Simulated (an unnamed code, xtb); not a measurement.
Molecule: CH₃Zn, net charge 1, singlet state. SMILES: [CH3][Zn+]

Atoms: Zn1, C2, H3, H4, H5. Bonds: Zn1-C2, C2-H3, C2-H4, C2-H5.

Optimised bond lengths (Å) and angles (degrees) at several levels: GFN-FF with xtb; GFN1-xTB with xtb; r2SCAN/def2-TZVP with the unnamed code; B3LYP-D3(BJ)/def2-TZVP with the unnamed code; PBE0/def2-TZVP with the unnamed code; wB97X-V/def2-TZVP with the unnamed code; MP2/def2-TZVP with the unnamed code.

```csv
coordinate,GFN-FF,GFN1-xTB,r2SCAN/def2-TZVP,B3LYP-D3(BJ)/def2-TZVP,PBE0/def2-TZVP,wB97X-V/def2-TZVP,MP2/def2-TZVP
Zn1-C2,2.071,1.952,1.963,2.012,1.975,1.963,1.951
C2-H3,1.092,1.088,1.088,1.086,1.088,1.089,1.088
Zn1-C2-H3,110.1,105.1,104.2,103.6,104.5,105.5,105.2
H3-C2-H4,108.9,113.5,114.2,114.6,113.9,113.1,113.3
```
